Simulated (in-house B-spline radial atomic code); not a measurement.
Ionisation energies along the 106-electron series, configuration 1s2 2s2 2p6 3s2 3p6 3d10 4s2 4p6 4d10 4f14 5s2 5p6 5d10 5f14 6s2 6p6 6d3/2(4) 6d5/2(1) 7s1, as differences of self-consistent energies. Dirac energy differences include first-order Breit, QED and recoil terms. NIST's values go from ground level to ground level; the uncertainty of those that are theory runs from under 0.1 % in few-electron ions to several per cent in heavy many-electron ones. Computed with an all-electron radial atomic-structure program (B-spline basis): Dirac-Hartree-Fock, jj configuration that fills j = l - 1/2 first, finite nuclei.

For ions that NIST doesn't list, the configuration is carried over from the isoelectronic series.

A number in brackets counts the electrons of a j subshell.

| ion | configuration after | ionisation energy (eV) | IE/(q+1)² (eV) | -ε less Coulomb ΔSCF (eV) | Breit and QED recoil part (eV) | tabulated value (eV) | tabulated kind | computed minus tabulated (eV) |
| --- | --- | --- | --- | --- | --- | --- | --- | --- |
| Hs2+ | [Rn] 5f14 6d3/2(4) 7s1 | 25.51 | 2.8341 | 0.76918 | 0.033385 | 29.3 | semi-empirical | -3.79 |
| Mt3+ | [Rn] 5f14 6d3/2(4) 6d5/2(1) | ? | ? | ? | ? | - | - | - |
| Ds4+ | [Rn] 5f14 6d3/2(4) 6d5/2(1) | 49.38 | 1.9751 | 0.26197 | -0.13878 | - | - | - |
| Rg5+ | [Rn] 5f14 6d3/2(4) 6d5/2(1) | 62.70 | 1.7417 | 0.25855 | -0.16723 | - | - | - |
| Cn6+ | [Rn] 5f14 6d3/2(4) 6d5/2(1) | ? | ? | ? | ? | - | - | - |
| Fl8+ | [Rn] 5f14 6d3/2(4) 6d5/2(1) | 108.66 | 1.3415 | 0.26168 | -0.26515 | - | - | - |
| Mc9+ | [Rn] 5f14 6d3/2(4) 6d5/2(1) | 125.90 | 1.259 | 0.26492 | -0.30207 | - | - | - |
| Lv10+ | [Rn] 5f14 6d3/2(4) 6d5/2(1) | ? | ? | ? | ? | - | - | - |
| Ts11+ | [Rn] 5f14 6d3/2(4) 6d5/2(1) | 163.20 | 1.1333 | 0.27302 | -0.3822 | - | - | - |
| Og12+ | [Rn] 5f14 6d3/2(4) 6d5/2(1) | 183.25 | 1.0843 | 0.27769 | -0.42546 | - | - | - |

Q: Fill in the row of Mt3+.

A: ionisation energy (eV): 37.12; IE/(q+1)² (eV): 2.3201; -ε less Coulomb ΔSCF (eV): 0.27067; Breit and QED recoil part (eV): -0.11254.

Q: Fill in the row of Cn6+.

A: ionisation energy (eV): 77.04; IE/(q+1)² (eV): 1.5723; -ε less Coulomb ΔSCF (eV): 0.25803; Breit and QED recoil part (eV): -0.19775.

Q: Fill in the row of Lv10+.

A: ionisation energy (eV): 144.08; IE/(q+1)² (eV): 1.1908; -ε less Coulomb ΔSCF (eV): 0.26873; Breit and QED recoil part (eV): -0.34106.

Cost: 20 timed runs behind this needed 1.2 to 2.8 s of wall time each (median 1.8 s), on one thread (processor not recorded).
